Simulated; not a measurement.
Results of a calculation; reference values are marked as such.
All-electron atom: Tc in [Kr] 4d5 5s2. Level of theory: scalar-relativistic Kohn-Sham, PBE, spin-polarised, spherical densities, finite nucleus; open shells are filled with parallel spins first (spin-orbit coupling, left out, can overturn this in heavy ions); Fermi nuclear charge, rms radius 4.4112 fm (a radial shooting solver on a logarithmic mesh with Libxc functionals).

X-ray form factor f0, the Fourier transform of the density (f0(0) = 43):

sin(theta)/lambda (1/angstrom)  f0 (electrons)
0.05                                    41.978
0.1                                     39.537
0.15                                    36.687
0.2                                     33.933
0.25                                    31.402
0.3                                     29.110
0.4                                     25.254
0.5                                     22.298
0.6                                     20.012
0.8                                     16.459
1                                       13.456
1.25                                    10.352
1.5                                      8.162
2                                        5.944

Time and hardware: the run behind this needed 0.3 s of wall time on one thread (processor not recorded).
